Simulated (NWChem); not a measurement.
# AlAsH₆O; SMILES of its parts [AsH3].[OH][AlH2]

```xyz
9

Al    -0.6497     1.5539    -0.0001
H     -1.4200     1.4974     1.3986
H     -1.4058     1.4368    -1.3925
O      0.9181     2.2907    -0.0668
H      1.3284     2.5626     0.7639
As     0.0558    -1.1594    -0.0038
H      0.8791    -1.8106     1.0996
H      0.8898    -1.7092    -1.1512
H     -1.0108    -2.2442    -0.0552
```
Atoms are numbered in this order, from 1.

Program: NWChem. Pople sets run with spherical d functions. Medium grid unless said otherwise, to which SCAN and Minnesota functionals are sensitive. Structure relaxed at the B3LYP/6-31G* (spherical d) level. Hybrids' shares of exact exchange are those that their runs print; pure functionals count as 0. The functionals differ in more than this share.

```csv
row,share of exact exchange,orbital gap (eV)
PBE/6-31G*,0.00,5.33
KT2/6-31G*,0.00,5.32
B3LYP/6-31G*,0.20,7.11
B3PW91/6-31G*,0.20,7.17
MN15/6-31G*,0.44,8.65
M06-2X/6-31G*,0.54,withheld
```

Task: Fit a straight line of the last column on the one before it, predict the withheld value, and compare with the run.

Result: 
1. Means of the 5 shown rows: x = 0.168, y = 6.716. Slope Σ(x − x̄)(y − ȳ)/Σ(x − x̄)² = 1.021/0.1325 = 7.704; intercept 5.422.
2. The shown rows scatter about the line by 0.148 (root mean square); the largest residual is +0.21, at B3PW91/6-31G*.
3. At x = 0.54 (M06-2X/6-31G*; beyond the shown range) the line gives 9.58.
4. The run gives 9.43, -0.15 from the line, 1.0 times the scatter.
